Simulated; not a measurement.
A structure relaxed at PBE0-D4/def2-TZVP, charge 0, multiplicity 1:

Cartesian coordinates in Å:
```
C 2.103 0.239 0.105
O 0.858 0.385 0.726
Mo -0.912 0.259 0.248
O -1.649 1.558 0.969
O -2.170 -0.553 -0.933
O -1.312 -1.206 1.333
F -0.295 0.915 -1.429
H 2.031 0.593 -0.929
H 2.839 0.836 0.647
H 2.411 -0.811 0.109
H -2.097 -0.257 -1.845
H -1.808 -1.959 0.999
```

Q: Give its formula and SMILES.

A: CH5FMoO4, `C[O][Mo](=[O])([OH])([OH])[F]`.

Q: Summarise the bond lengths by kind.

A: 1 × C–O 1.398 Å; 3 × C–H 1.092 to 1.095 Å; 4 × Mo–O 1.658 to 1.906 Å; 1 × F–Mo 1.903 Å; 2 × H–O 0.961 to 0.962 Å.

Results of the Gaussian-basis code of the program.

Wall-clock time of a run on this molecule: PBE0-D4/def2-TZVP vibrational analysis, 5.1 min. It ran on 4 threads of virtual AMD Turin. Shared host; development build.
